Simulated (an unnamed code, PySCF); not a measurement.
Constitutional and geometric isomers with formula C2H6S2. All species are isolated molecules in the gas phase. One relaxed conformer stands for each flexible species; it need not be the lowest. Strings in code marks are SMILES.

Quantity: electronic energy of isomers of C2H6S2 relative to `CCSS` (C–C–S–S torsion -69°, C–S–S–H torsion 89°), in kJ/mol.

Level 1: B3LYP-D3(BJ)/def2-TZVP (PySCF)
Level 2: M06-2X/def2-TZVP // B3LYP-D3(BJ)/def2-TZVP (PySCF)
Level 3: PBE-D3(BJ)/def2-TZVP // B3LYP-D3(BJ)/def2-TZVP (PySCF)
Level 4: HF/cc-pVTZ // B3LYP-D3(BJ)/def2-TZVP (unnamed code)

```tsv
species	level 2	level 3	level 4
`CSCS` (C–S–C–S torsion -64°, S–C–S–H torsion -58°)	30.51	33.12	30.04
```

Problem. What does level 1 give for each?

Solution. 
- `CSCS` (C–S–C–S torsion -64°, S–C–S–H torsion -58°): 32.47
